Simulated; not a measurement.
Reactions of C2H9BSSi, SMILES `CBC[SiH2]S`.

Gas-phase electronic energies from the program, PBE0-D4/def2-TZVP geometries. CCSD(T)/CBS is the MP2 limit (def2-TZVPP, def2-QZVPP) plus CCSD(T) − MP2 in def2-TZVPP, frozen cores. This one scheme is used for every species. Functionals use def2-TZVPP. Open shells (•) are unrestricted, without spin–orbit coupling. For Ti outer-core shells are correlated without core-valence functions, which leaves a few kJ/mol of doubt a bond. Scalar relativity is left out up to krypton. One conformer a species, not always the lowest.

| reaction | PBE0-D4 (kcal/mol) | ωB97X-V (kcal/mol) | PBE-D4 (kcal/mol) | HF/CBS(def2) (kcal/mol) |
| --- | --- | --- | --- | --- |
| `CBC[SiH2]S` + `C[SiH3]` → `CBC[SiH2]C` + `[SiH3]S` | 1.2 | 1.0 | 1.2 | -0.1 |
| `CBC[SiH2]S` → `BC(C)[SiH2]S` | 16.1 | 15.9 | 15.7 | 17.0 |
| `CBC[SiH2]S` → `CB(S)C[SiH3]` | -7.4 | -7.0 | -7.9 | -5.7 |
| `CBC[SiH2]S` → `[CH2]BC`• + `[SiH2]S`• | 83.8 | 87.3 | 83.2 | 57.8 |
| `CBC[SiH2]S` + H₂ → `BC[SiH2]S` + CH₄ | -3.0 | -3.9 | -2.3 | -10.0 |
| `CBC[SiH2]S` → `[CH2]` (triplet) + `CB[SiH2]S` | 122.8 | 125.8 | 124.2 | 87.3 |
| `CBC[SiH2]S` + CH₄ → `CBC[SiH2]C` + H₂S | 16.3 | 15.5 | 16.3 | 14.7 |
| `CBC[SiH2]S` + CH₃SH → `CS[SiH2]S` + `CBC` | -12.2 | -11.6 | -12.4 | -12.4 |
| `CBC[SiH2]S` + `[F][Ti]([F])([F])[SH]` → `C[S][Ti]([F])([F])[F]` + `BC[SiH2]S` | 15.4 | 15.1 | 14.8 | 14.4 |
| `CBC[SiH2]S` → `CBS[SiH2]C` | -17.8 | -17.2 | -18.2 | -17.4 |

Q: Give the CCSD(T)/CBS values in the same order. (Estimate.)

A: The calculation gave: 0.9, 15.7, -7.2, 87.7, -3.6, 124.1, 15.7, -11.7, 14.2, -17.7 kcal/mol.

Largest T1 diagnostic: 0.025, for `[F][Ti]([F])([F])[SH]`.

Wall times of runs on species here (2 to 16 atoms): PBE-D4/def2-TZVPP single point (20 runs), 0.1 to 8 s each; CCSD(T)/def2-QZVPP single point (5 runs), 0.15 to 14 s each; MP2/def2-QZVPP single point (14 runs), 3.4 to 51 s each; CCSD(T)/def2-TZVPP single point (20 runs), 0.1 s to 17 min each. They ran on 2 to 4 threads of various AMD EPYC, Arm Neoverse and Intel Xeon processors (where recorded). Some hosts were shared, so the times are rough. The program was a development build.
